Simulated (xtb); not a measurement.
H4Al2F2, singlet, at a GFN2-xTB geometry (such geometries of metal compounds can be far from the true shape). Base run: xtb 6.7.1 with GFN0-xTB.

Geometry (Å):
```xyz
8

Al     1.4017    -0.0016    -0.0084
Al    -1.4017     0.0016     0.0084
F      0.0013     1.1716    -0.0136
H      2.0613     0.0136     1.3700
H      2.0448    -0.0185    -1.3945
F     -0.0013    -1.1716     0.0136
H     -2.0448     0.0185     1.3945
H     -2.0613    -0.0136    -1.3700
```
All else is at xtb's defaults.
Base energy -12.89124 Eh.

Variants of this job, named by their change:

```csv
change,ΔE vs base (kcal/mol),HOMO-LUMO gap (eV)
base,0.000,6.30
file = coord,0.000,6.30
acc = 0.0001,0.000,6.30
etemp = 5000,-0.079,6.30
etemp = 1000,0.000,6.30
```
